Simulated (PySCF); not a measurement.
# A run, input to output

The script drives PySCF SCF with an in-house response code with single-precision fitted integrals, so total energies wander by about 1e-6 Eh between cycles (the fitting error itself is about 1e-3 Eh and cancels in differences); atoms count from 0. Kgrid is the grid level of the response kernel; vcut the energy (Eh) above which virtual orbitals leave the response; delta the states run by ΔSCF (the anion only where the lumo is low enough to bind); pop asks for populations, which are stored and not printed; grid is the SCF grid level (2 if not given).

The basis has no diffuse functions, so the polarisability comes out too low. Without diffuse functions Rydberg states are missing, so unbound LUMOs, wide gaps and states within about 2 eV of the ionisation energy come out too high, and electron affinities are rough.

Job and coordinates (Å):

```
{"job": {"kind": "uv", "basis": "6-31G*", "grid": 1, "kgrid": 0, "vcut": 1.5, "nstates": 8, "ntriplets": 3, "tda": true, "delta": ["ip_vertical", "ea_vertical", "triplet_vertical"], "pop": true, "xc": "B3LYP"}, "charge": 0, "multiplicity": 1}
N      3.940527     3.571835     2.441275
C      3.277200     2.741730     2.002949
C      2.477535     1.733596     1.458318
C      1.142401     1.463494     1.801130
C      0.672636     0.402331     1.035125
C     -0.670345    -0.171209     1.102042
C     -1.137804    -1.031644     2.089159
C     -2.473963    -1.371578     1.819920
C     -3.272412    -2.230422     2.579748
N     -3.934674    -2.939986     3.195614
C     -2.882426    -0.704694     0.645843
C     -4.141639    -0.778707     0.083698
C     -4.612438    -0.131531    -1.050738
C     -3.938156     0.740558    -1.894319
C     -2.627104     1.197459    -1.842910
C     -1.635630     0.899164    -0.919736
C     -1.713606     0.068913     0.183020
C      1.713155    -0.039045     0.190777
C      1.633215    -1.097108    -0.695517
C      2.622549    -1.596523    -1.529834
C      3.933345    -1.163042    -1.686419
C      4.609268    -0.123154    -1.063182
C      4.140875     0.763583    -0.102987
C      2.882962     0.818586     0.464123
H      0.574017     2.002539     2.538238
H     -0.567421    -1.391551     2.927192
H     -4.845249    -1.418833     0.605695
H     -5.644737    -0.331425    -1.308393
H     -4.524382     1.126694    -2.720280
H     -2.342651     1.885256    -2.629290
H     -0.674893     1.379624    -1.072920
H      0.672511    -1.599939    -0.733177
H      2.336360    -2.444279    -2.139634
H      4.517602    -1.726149    -2.405212
H      5.641060     0.012695    -1.361648
H      4.845963     1.504516     0.259313
```

Command:

```bash
OMP_NUM_THREADS=1 python large_run.py task.json out
```

Q: What does the program print?

A: 
```
start: PBE on a coarse grid of 31601 points
cycle   1  E = -953.8623931984  dE =  4.093e+00  |g| = 8.061e-01  |ddm| = 7.983e+00
cycle   2  E = -953.4861970746  dE =  3.762e-01  |g| = 1.485e+00  |ddm| = 3.421e+00
cycle   3  E = -953.9405985859  dE = -4.544e-01  |g| = 6.613e-01  |ddm| = 2.688e+00
cycle   4  E = -954.0463557108  dE = -1.058e-01  |g| = 7.168e-02  |ddm| = 7.236e-01
cycle   5  E = -954.0468917763  dE = -5.361e-04  |g| = 5.469e-02  |ddm| = 1.714e-01
cycle   6  E = -954.0476145162  dE = -7.227e-04  |g| = 2.144e-02  |ddm| = 8.675e-02
cycle   7  E = -954.0477400325  dE = -1.255e-04  |g| = 8.533e-03  |ddm| = 3.891e-02
final grid: 140596 points
cycle   8  E = -954.9576715198  dE = -6.688e-03  |g| = 6.099e-02  |ddm| = 4.131e-01
cycle   9  E = -954.9536236312  dE =  4.048e-03  |g| = 1.377e-01  |ddm| = 2.520e-01
cycle  10  E = -954.9586772238  dE = -5.054e-03  |g| = 1.197e-02  |ddm| = 1.740e-01
cycle  11  E = -954.9587063654  dE = -2.914e-05  |g| = 6.502e-03  |ddm| = 2.402e-02
cycle  12  E = -954.9587168977  dE = -1.053e-05  |g| = 2.846e-03  |ddm| = 1.128e-02
cycle  13  E = -954.9587197466  dE = -2.849e-06  |g| = 1.098e-03  |ddm| = 4.139e-03
cycle  14  E = -954.9587202092  dE = -4.626e-07  |g| = 4.085e-04  |ddm| = 1.646e-03
cycle  15  E = -954.9587197477  dE =  4.615e-07  |g| = 1.115e-04  |ddm| = 5.654e-04
cycle  16  E = -954.9587211686  dE = -1.421e-06  |g| = 3.079e-05  |ddm| = 1.556e-04
converged SCF energy = -954.9587211686
Vertical ionisation energy (delta-SCF) = 7.0759 eV   <S^2> = 0.761
Vertical electron affinity (delta-SCF) = 1.2823 eV   <S^2> = 0.762
Vertical lowest triplet (delta-SCF) = 2.2219 eV   <S^2> = 2.008

Static polarisability (au): isotropic 266.400, principal 203.368 248.514 347.316

Singlet excitations
state   eV       nm        f      main configurations
  1   2.4016    516.3   0.00172   H->L 0.87, H-1->L+1 0.09
  2   2.4290    510.4   0.01699   H->L+1 0.82, H-1->L 0.14
  3   2.7784    446.2   0.00444   H-1->L 0.83, H->L+1 0.16
  4   2.8125    440.8   0.00003   H-1->L+1 0.88, H->L 0.11
  5   3.3889    365.9   0.00911   H->L+2 0.71, H-1->L+3 0.25
  6   3.4154    363.0   0.04149   H->L+3 0.71, H-1->L+2 0.27
  7   3.7811    327.9   0.02826   H-1->L+2 0.48, H-2->L 0.34, H->L+3 0.11
  8   3.7941    326.8   0.02767   H-1->L+3 0.52, H-2->L+1 0.21, H-3->L 0.15

Triplet excitations (Tamm-Dancoff, eV): 2.0230 2.0420 2.4212
```

The run took 3.9 min of wall time on 1 thread of Arm Neoverse V1 (shared host), peak memory 0.68 GiB.
